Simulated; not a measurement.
Problem. Calculated with a radial shooting solver on a logarithmic mesh with Libxc functionals: scalar-relativistic Kohn-Sham, LDA (Slater exchange, Perdew-Wang correlation), spin-unpolarised, spherical densities, finite nucleus; Fermi nuclear charge, rms radius of each element as measured or else 0.836 A^(1/3) + 0.57 fm. Response by self-consistent Sternheimer equations with the Hartree and adiabatic LDA kernel, the relativistic mass of each level held fixed and spin-orbit coupling left out. Estimate the static dipole polarisabilities of B+ ([He] 2s2) and Be ([He] 2s2) and the C6 coefficients of the three pairs.

Solution. alpha = 10.77 and 43.78 bohr^3; C6 = 29.14 (B+-B+), 83.87 (B+-Be), 263.7 (Be-Be) hartree bohr^6.

Timing: two timed runs behind this needed 0.16 s of wall time each, on one thread (processor not recorded).
